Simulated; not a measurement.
Correlation energies from several functionals, in hartree. Species: Ra [Rn] 7s2; N [He] 2s2 2p3; Cm+ [Rn] 5f7 7s2; Re [Xe] 4f14 5d5 6s2; Ar3+ [Ne] 3s2 3p3. Calculated with a radial shooting solver on a logarithmic mesh with Libxc functionals: non-relativistic Kohn-Sham, exchange-only LDA, spin-polarised, spherical densities, point nucleus. Every spin shell is full or empty, so the densities are truly spherical. Functionals are evaluated on that one density, not self-consistently.

functional,Ra,N,Cm+,Re,Ar3+
PW92,-9.1798,-0.42459,-10.088,-7.6626,-1.2290
PZ,-9.1910,-0.41906,-10.092,-7.6624,-1.2224
Wigner,-4.7322,-0.26674,-5.0564,-3.9430,-0.71116
Chachiyo,-9.0825,-0.41099,-9.9765,-7.5723,-1.2047
PBEsol,-6.0682,-0.21330,-6.7070,-5.0159,-0.66288
PW91,-5.8158,-0.19536,-6.4368,-4.8015,-0.62490
AM05,-8.6592,-0.37827,-9.5402,-7.2109,-1.1147
TPSS,-5.4216,-0.18204,-6.0061,-4.4668,-0.56931
revTPSS,-5.4697,-0.19039,-6.0536,-4.5078,-0.58274
r2SCAN,-5.4880,-0.18084,-6.0934,-4.5528,-0.56958
B95,-6.7552,-0.18921,-7.5181,-5.5374,-0.67622

Timing: 5 timed runs behind this took 0.14 to 0.48 s of wall time each (median 0.41 s), on one thread (processor not recorded).
